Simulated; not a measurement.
The numbers below are computed, except where a source is named.
Species: Pa LXXXVI. Configuration: [He] 2s2 2p2 (the NIST ground configuration). Level of theory: scalar-relativistic Kohn-Sham, LB94 model potential, spin-polarised, spherical densities, finite nucleus; open shells are filled with parallel spins first (spin-orbit coupling, left out, can overturn this in heavy ions); Fermi nuclear charge, rms radius 5.6995 fm (a radial shooting solver on a logarithmic mesh with Libxc functionals).

Normalised radial functions P(r) = r R(r), r in bohr:

```
   r/bohr * 1s down (the largest magnitude, 7.47, reaches the edge; | marks zero)
0.0005514 |             *
0.0006069 |              *
0.0006627 |               *
0.0007295 |                 *
 0.000803 |                  *
0.0008769 |                   *
0.0009653 |                    *
 0.001054 |                      *
  0.00116 |                       *
 0.001277 |                         *
 0.001395 |                          *
 0.001535 |                            *
  0.00169 |                             *
 0.001845 |                               *
 0.002031 |                                 *
 0.002236 |                                   *
 0.002442 |                                    *
 0.002688 |                                      *
 0.002935 |                                        *
  0.00323 |                                          *
 0.003556 |                                            *
 0.003883 |                                             *
 0.004274 |                                               *
 0.004705 |                                                 *
 0.005138 |                                                  *
 0.005656 |                                                   *
 0.006225 |                                                     *
 0.006798 |                                                     *
 0.007483 |                                                      *
 0.008171 |                                                      *
 0.008995 |                                                      *
 0.009901 |                                                     *
  0.01081 |                                                    *
   0.0119 |                                                   *
   0.0131 |                                                 *
  0.01431 |                                               *
  0.01575 |                                            *
   0.0172 |                                         *
  0.01893 |                                      *
  0.02083 |                                  *
  0.02275 |                               *
  0.02504 |                           *
  0.02757 |                       *
   0.0301 |                   *
  0.03314 |               *
  0.03648 |            *
  0.03983 |         *
  0.04384 |       *
  0.04788 |     *
   0.0527 |   *
  0.05801 |  *
  0.06335 | *
  0.06973 |*
  0.07676 |*
  0.08382 *
  0.09226 *
   0.1016 *
   0.1109 *
   0.1221 *
   0.1333 *
   0.1467 *
   0.1615 *
   0.1764 *
   0.1942 *
```

1s down: eigenvalue -124146 eV, 0 radial nodes, <r> = 0.0138 bohr, 90 % of the charge inside 0.0255 bohr.

Run time: the run behind this took 0.07 s of wall time on one thread (processor not recorded).
